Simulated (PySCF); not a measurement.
Diatomics of At with the halogens

r²SCAN with double-zeta basis sets in PySCF, for the lowest determinant that a PBE0 search found; no spin–orbit coupling. De refers to high-spin ground-configuration atoms. A positive dipole means M(−)At(+).

| M | basis | state (unpaired electrons) | Re (Å) | ωe (cm⁻¹) | De (eV) | μ (D) |
| --- | --- | --- | --- | --- | --- | --- |
| F | def2-SVP | singlet (closed shell) | 2.048 | 574 | 2.65 | 2.68 |
| Cl | def2-SVP | singlet (closed shell) | 2.474 | 345 | 2.17 | 2.07 |
| Br | def2-SVP | singlet (closed shell) | 2.607 | 234 | 2.02 | 1.55 |
| I | cc-pVDZ-PP | singlet (closed shell) | 2.800 | 184 | 1.79 | 0.71 |
| At | def2-SVP | singlet (closed shell) | 2.891 | 154 | 1.70 | n/a |

The shortest bond is that of AtF (2.048 Å), the longest that of At2 (2.891 Å).

The rows differ in basis set, which adds steps of its own.

Down a group the atoms grow and get heavier, so bonds lengthen and wavenumbers fall; this series shows no clear exception.

These are scalar-relativistic numbers at best; spin–orbit coupling would shift them, the dissociation energy most.
